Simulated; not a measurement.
Species: Lr3+. Configuration: [Rn] 5f14. Method: scalar-relativistic Kohn-Sham, PBE, spin-polarised, spherical densities, point nucleus; computed with a radial shooting solver on a logarithmic mesh with Libxc functionals. Some entries of the table are withheld. Estimate them.

orbital  occ.  eigenvalue (Ry)  <r> (bohr)  <r^2> (bohr^2)
1s          2        -11346.50         (1)       0.0001855
2s          2        -2221.562     0.04776        0.002731
2p          6        -1753.136     0.04634        0.002641
3s          2        -581.6046      0.1238         0.01760
3p          6        -455.0050      0.1312         0.02000
3d         10        -365.4724      0.1202         0.01686
4s          2        -158.8901      0.2653         0.07943
4p          6        -117.8327      0.2917         0.09657
4d         10        -83.70411      0.3012          0.1042
4f         14        -49.86485      0.2897         0.09723
5s          2        -38.62613      0.5343          0.3191
5p          6        -25.36776      0.6105             (2)
5d         10        -13.51433      0.7021          0.5597
6s          2         -7.12698         (3)           1.524
6p          6         -4.06994       1.485           2.478
5f         14         -2.76000      0.9820           1.167

Answer. 
(1) 1s <r> (bohr): 0.01138
(2) 5p <r^2> (bohr^2): 0.4183
(3) 6s <r> (bohr): 1.168

Time and hardware: the run behind this took 0.39 s on one thread (processor not recorded).
